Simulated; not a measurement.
Species: Sg2+. Configuration: [Rn] 5f14 6d3 7s1. Calculated with a radial shooting solver on a logarithmic mesh with Libxc functionals: scalar-relativistic Kohn-Sham, PBEsol, spin-polarised, spherical densities, finite nucleus; open shells are filled with parallel spins first (spin-orbit coupling, left out, can overturn this in heavy ions); Fermi nuclear charge, rms radius 5.97 fm (estimated from 0.836 A^(1/3) + 0.57 fm).

Radial electron density D(r) = 4 pi r^2 rho(r):

```
   r/bohr * D(r) (the largest magnitude, 217, reaches the edge; | marks zero)
0.0007543 |        *
0.0008851 |          *
  0.00103 |            *
   0.0012 |              *
 0.001408 |                 *
 0.001639 |                   *
 0.001923 |                      *
 0.002239 |                         *
 0.002606 |                             *
 0.003059 |                                *
 0.003561 |                                   *
 0.004179 |                                     *
 0.004865 |                                       *
 0.005663 |                                        *
 0.006646 |                                        *
 0.007737 |                                       *
 0.009079 |                                      *
  0.01057 |                                    *
   0.0123 |                                  *
  0.01444 |                                  *
  0.01681 |                                    *
  0.01973 |                                        *
  0.02297 |                                             *
  0.02673 |                                                  *
  0.03137 |                                                      *
  0.03652 |                                                      *
  0.04286 |                                                   *
   0.0499 |                                              *
  0.05809 |                                           *
  0.06817 |                                            *
  0.07936 |                                                 *
  0.09239 |                                                     *
   0.1084 |                                                    *
   0.1262 |                                              *
   0.1481 |                                      *
   0.1724 |                                   *
   0.2007 |                                      *
   0.2356 |                                         *
   0.2742 |                                    *
   0.3218 |                          *
   0.3746 |                  *
   0.4361 |               *
   0.5118 |               *
   0.5958 |               *
   0.6992 |            *
    0.814 |         *
   0.9476 |      *
    1.112 |    *
    1.295 |   *
    1.519 |  *
    1.769 | *
    2.059 |*
    2.416 |*
    2.813 *
    3.301 *
    3.843 *
    4.474 *
     5.25 *
    6.112 *
    7.172 *
```

D(r) has 5 maxima, at r = 0.00618, 0.0340, 0.0977, 0.232, 0.537 bohr, and minima at 0.0135, 0.0605, 0.168, 0.458 bohr, inside which lie 1.79, 10.63, 30.29, 63.13 electrons.

The calculation behind this took 0.34 s of wall time on one thread (processor not recorded).
